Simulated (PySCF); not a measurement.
Compound: hexafluorobenzene, C6F6.
Z-matrix (Å and degrees, PBE0-D3(BJ)/def2-SVP geometry), rows numbered from 1:
```
F 
C   1  1.3188
C   2  1.3939  1  119.96
F   3  1.3190  2  119.91  1     0.15
C   3  1.3941  2  119.96  1  -179.87
F   5  1.3191  3  120.04  2   179.91
C   5  1.3942  3  119.98  2    -0.01
F   7  1.3187  5  119.92  3  -179.89
C   7  1.3944  5  120.07  3     0.00
F   9  1.3191  7  120.06  5   179.91
C   9  1.3941  7  119.92  5     0.01
F  11  1.3190  2  119.92  1    -0.12
```

The closed-shell ground state was solved at several levels (PySCF, density fitting, gas phase, non-relativistic). The dipole stays under 0.02 D at every level.

```csv
level,basis functions,total energy (Eh),HOMO (eV),LUMO (eV),gap (eV)
B97-2/pcSseg-2,432,-827.7040,-7.64,-0.99,6.65
PBE0/def2-SVPD,258,-826.2340,-8.03,-1.11,6.92
PBE0/pcSseg-1,204,-826.7269,-7.96,-1.03,6.93
```

(1) Estimate the row for B3LYP/pcJ-1, a basis of 324 functions; the other rows only guide the guess.

Answers

(1) Total energy -827.6172 Eh, HOMO -7.74 eV, LUMO -1.25 eV, gap 6.49 eV.

Time and hardware: 4 timed runs behind this (inputs of 12 atoms) needed 23 to 61 s of wall time each, on 2 threads of Intel Xeon Platinum 8581C. For example: PBE0/pcSseg-1 NMR shielding, 23 s; B97-2/pcSseg-2 NMR shielding, 61 s. This isn't a like-for-like benchmark. The hosts were shared, so the times are rough.
